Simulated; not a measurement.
The numbers below are computed, except where a source is named.
Fl, 114 electrons, occupied as [Rn] 5f14 6d10 7s2 7p2 (a chosen configuration; the ground configuration is not known). Level of theory: scalar-relativistic Kohn-Sham, RPBE, spin-polarised, spherical densities, finite nucleus; open shells are filled with parallel spins first (spin-orbit coupling, left out, can overturn this in heavy ions); Fermi nuclear charge, rms radius 6.1 fm (estimated from 0.836 A^(1/3) + 0.57 fm) (a radial shooting solver on a logarithmic mesh with Libxc functionals).

Normalised radial functions P(r) = r R(r), r in bohr:

```
   r/bohr * 7s down (the largest magnitude, 0.793, reaches the edge; | marks zero)
 0.001371                             | *
 0.001888                             |  *
 0.002621                             |  *
 0.003638                             |  *
 0.005011                             | *
 0.006956                             |*
 0.009579                             *
   0.0133                           * |
  0.01831                          *  |
  0.02542                         *   |
  0.03501                           * |
   0.0486                             | *
  0.06692                             |    *
   0.0929                             |   *
   0.1279                          *  |
   0.1776                      *      |
   0.2465                             |*
   0.3395                             |         *
   0.4713                             | *
   0.6491                *            |
    0.901                    *        |
    1.241                             |            *
    1.723                             |                          *
    2.372                             |                       *
    3.293                             |           *
    4.535                             |   *
    6.295                             |*
    8.669                             *
    12.03                             *
```

7s down: eigenvalue -14.892 eV, 6 radial nodes at r = 0.00965, 0.0430, 0.112, 0.242, 0.490, 1.04 bohr, <r> = 2.15 bohr, 90 % of the charge inside 3.13 bohr.

The run behind this took 0.35 s (wall time) on one thread (processor not recorded).
